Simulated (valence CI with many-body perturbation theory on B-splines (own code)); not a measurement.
## E1 transitions of Mt26+

Calculated by relativistic CI+MBPT: five valence electrons over a frozen Dirac-Fock core [Xe] 4f14 5d10, radial functions for each j: 7 s, 7 p, 7 d, 7 f, 4 g, 2 h, with the one-electron correlation potential Σ1 (screened to all orders), the two-electron term Σ2, the three-electron term Σ3, Breit, model QED; selected single and double excitations, second order for the rest, scaled by the run's own slope (own B-spline code, finite nucleus).

The last digits are not significant, and no measured levels were compared; by estimate large intervals hold to a few tenths of a per cent, small ones and those within an open d or f shell to about a per cent. Among the levels kept, up to 970 cm⁻¹ of a level comes from second order outside the variational space, and about a tenth of that is noise between levels of different J, which matters for small intervals. The start configuration was taken from a lighter ion of the sequence.

Lines 51 to 100 of 584 in falling wavelength, among levels below 24.859 eV, chosen from the strongest by gf and those to the six lowest levels. Wavelengths and rates use the calculated energies. Electric multipoles are in the length gauge, E1 and E2 with the static RPA response of the core. Weak lines are less certain than strong ones. Lines between different terms over intervals too small for the method are left out, as are lines whose strength nearly cancels. Where a level lies close to another of its J and parity, the split of strength between their lines is uncertain. The highest levels of a list are the least certain.

Levels are named by their leading jj configuration (3d3/2^4 stands for four electrons in 3d with j = 3/2), which in mixed levels can hold well under half, so a name can repeat and another be missing. Letters in brackets count levels of one name in rising energy.

```csv
λ vac (nm),Upper,Lower,A (s⁻¹),log gf,Branch %
345.3,(5f5/2^2 5f7/2^2 6s) J=9/2 [f],(5f5/2^2 5f7/2 6s^2) J=7/2 [c],1.92e+03,-4.46,1.2
340.1,(5f5/2^4 5f7/2) J=11/2 [b],(5f5/2^3 5f7/2 6s) J=13/2 [c],3.97e+03,-4.08,4.1
339.9,(5f5/2 5f7/2^2 6s^2) J=15/2,(5f5/2^3 5f7/2 6s) J=15/2 [b],1.74e+03,-4.32,26.2
336.5,(5f5/2^5) J=5/2,(5f5/2^4 6s) J=5/2,2.32e+03,-4.63,34.2
325.8,(5f5/2^4 5f7/2) J=3/2 [b],(5f5/2^3 5f7/2 6s) J=1/2 [b],5.99e+03,-4.42,2.4
324.2,(5f5/2 5f7/2^3 6s) J=7/2,(5f5/2 5f7/2^2 6s^2) J=7/2 [b],4.72e+03,-4.23,4.5
323.6,(5f5/2^2 5f7/2^2 6s) J=13/2 [d],(5f5/2 5f7/2^2 6s^2) J=11/2 [a],1.46e+03,-4.49,2.4
322.2,(5f5/2^2 5f7/2^2 6s) J=9/2 [e],(5f5/2^4 5f7/2) J=9/2 [a],1.41e+03,-4.66,3.5
319.5,(5f5/2^2 5f7/2^2 6s) J=11/2 [e],(5f5/2 5f7/2^2 6s^2) J=11/2 [a],1.77e+03,-4.49,2.3
318.2,(5f5/2^2 5f7/2 6s^2) J=5/2 [a],(5f5/2^4 6s) J=3/2,2.20e+03,-4.70,54.8
316.7,(5f5/2^3 5f7/2^2) J=11/2 [b],(5f5/2^2 5f7/2^2 6s) J=13/2 [d],2.04e+03,-4.44,1.9
315.9,(5f5/2^4 5f7/2) J=11/2 [b],(5f5/2^2 5f7/2^2 6s) J=11/2 [b],1.14e+03,-4.69,1.2
315.1,(5f7/2^3 6s^2) J=11/2,(5f5/2^2 5f7/2^2 6s) J=13/2 [e],1.71e+03,-4.51,3.8
312.1,(5f5/2^2 5f7/2 6s^2) J=3/2 [a],(5f5/2^4 6s) J=3/2,3.97e+02,-5.63,19.8
310.2,(5f5/2^2 5f7/2^2 6s) J=11/2 [j],(5f5/2^4 5f7/2) J=11/2 [b],1.35e+03,-4.63,0.4
307.3,(5f5/2^2 5f7/2^2 6s) J=9/2 [d],(5f5/2 5f7/2^2 6s^2) J=7/2 [a],2.55e+03,-4.44,1.8
307.0,(5f5/2^2 5f7/2^2 6s) J=9/2 [h],(5f5/2 5f7/2^2 6s^2) J=11/2 [b],4.00e+03,-4.25,0.9
303.0,(5f5/2^3 5f7/2 6s) J=7/2 [e],(5f5/2^2 5f7/2 6s^2) J=5/2 [b],2.33e+03,-4.59,7.3
301.2,(5f5/2^2 5f7/2^2 6s) J=7/2 [b],(5f5/2^4 5f7/2) J=7/2 [a],2.89e+03,-4.50,5.3
299.1,(5f5/2^3 5f7/2^2) J=11/2 [c],(5f5/2^2 5f7/2^2 6s) J=13/2 [e],1.51e+03,-4.61,0.4
297.5,(5f5/2^3 5f7/2^2) J=17/2 [a],(5f5/2^2 5f7/2^2 6s) J=19/2 [a],2.67e+03,-4.20,8.7
294.6,(5f5/2 5f7/2^2 6s^2) J=11/2 [a],(5f5/2^3 5f7/2 6s) J=13/2 [b],1.77e+03,-4.56,12.7
293.5,(5f5/2^5) J=5/2,(5f5/2^4 6s) J=3/2,1.72e+03,-4.87,25.4
290.8,(5f5/2^3 5f7/2 6s) J=13/2 [c],(5f5/2^2 5f7/2 6s^2) J=11/2 [b],1.43e+03,-4.60,4.4
289.6,(5f5/2^4 5f7/2) J=11/2 [b],(5f5/2^2 5f7/2^2 6s) J=11/2 [a],1.60e+03,-4.62,1.7
288.4,(5f5/2^2 5f7/2^2 6s) J=13/2 [e],(5f5/2 5f7/2^2 6s^2) J=11/2 [a],2.93e+03,-4.29,2.1
288.3,(5f5/2^3 5f7/2^2) J=13/2 [c],(5f5/2^2 5f7/2^2 6s) J=11/2 [e],2.12e+03,-4.43,5.1
288.2,(5f5/2^3 5f7/2^2) J=15/2 [c],(5f5/2^2 5f7/2^2 6s) J=13/2 [f],4.54e+03,-4.04,5.1
286.7,(5f5/2^2 5f7/2^2 6s) J=5/2 [j],(5f5/2 5f7/2^2 6s^2) J=5/2 [b],5.47e+03,-4.39,2.7
284.8,(5f7/2^3 6s^2) J=11/2,(5f5/2^2 5f7/2^2 6s) J=11/2 [e],3.00e+03,-4.36,6.7
284.8,(5f5/2^2 5f7/2^2 6s) J=11/2 [h],(5f5/2 5f7/2^2 6s^2) J=9/2 [b],6.49e+03,-4.02,4.8
284.7,(5f5/2^2 5f7/2^2 6s) J=7/2 [j],(5f5/2^4 5f7/2) J=5/2 [b],2.97e+03,-4.54,1.8
284.7,(5f5/2 5f7/2^2 6s^2) J=15/2,(5f5/2^3 5f7/2 6s) J=17/2,1.98e+03,-4.42,29.8
282.6,(5f5/2^2 5f7/2 6s^2) J=9/2 [a],(5f5/2^4 6s) J=9/2,2.09e+03,-4.60,43.8
281.5,(5f5/2^3 5f7/2 6s) J=3/2 [a],(5f5/2^3 6s^2) J=5/2,4.06e+02,-5.71,9.2
281.0,(5f5/2^3 5f7/2^2) J=13/2 [a],(5f5/2^2 5f7/2^2 6s) J=13/2 [b],1.24e+03,-4.69,5.3
280.5,(5f5/2^2 5f7/2^2 6s) J=13/2 [f],(5f5/2^4 5f7/2) J=15/2,1.54e+03,-4.59,1.9
280.0,(5f5/2^3 5f7/2 6s) J=11/2 [c],(5f5/2^2 5f7/2 6s^2) J=9/2 [a],2.41e+03,-4.47,29.0
279.4,(5f5/2^4 5f7/2) J=15/2,(5f5/2^3 5f7/2 6s) J=15/2 [b],1.33e+03,-4.60,11.9
276.8,(5f5/2^3 5f7/2 6s) J=7/2 [d],(5f5/2^2 5f7/2 6s^2) J=7/2 [b],4.45e+03,-4.39,6.4
275.2,(5f5/2^3 5f7/2^2) J=9/2 [d],(5f5/2^2 5f7/2^2 6s) J=9/2 [e],2.18e+03,-4.61,0.6
271.7,(5f5/2^3 5f7/2^2) J=11/2 [c],(5f5/2^2 5f7/2^2 6s) J=11/2 [e],3.15e+03,-4.38,0.8
271.6,(5f5/2^3 5f7/2^2) J=7/2 [b],(5f5/2^2 5f7/2^2 6s) J=7/2 [b],3.81e+03,-4.47,3.2
270.6,(5f5/2^2 5f7/2^2 6s) J=5/2 [k],(5f5/2^4 5f7/2) J=3/2 [b],7.54e+03,-4.30,1.4
267.5,(5f5/2^4 5f7/2) J=3/2 [b],(5f5/2^3 5f7/2 6s) J=5/2 [e],1.16e+04,-4.30,4.7
267.4,(5f5/2 5f7/2^2 6s^2) J=9/2 [c],(5f5/2^2 5f7/2^2 6s) J=9/2 [a],2.83e+03,-4.52,5.4
266.4,(5f5/2^2 5f7/2^2 6s) J=5/2 [e],(5f5/2^4 5f7/2) J=3/2 [a],6.51e+03,-4.38,2.6
265.8,(5f5/2^2 5f7/2^2 6s) J=15/2 [f],(5f5/2 5f7/2^2 6s^2) J=17/2,1.03e+04,-3.76,9.0
263.7,(5f5/2^2 5f7/2^2 6s) J=9/2 [h],(5f5/2 5f7/2^2 6s^2) J=9/2 [b],5.72e+03,-4.22,1.2
261.1,(5f5/2^4 5f7/2) J=15/2,(5f5/2^3 5f7/2 6s) J=13/2 [b],4.82e+03,-4.10,43.3
```

**Question.** How does gf follow from A for the line at 307.3 nm?

**Answer.** gf = 1.4992 × (2J+1)_upper × A / σ², with σ = 32538 cm⁻¹ and 2J+1 = 10: gf = 3.60e-05.

The run behind this took 25 min (wall time) on one thread of Intel Xeon at 2.3 GHz. The host was shared with other jobs.
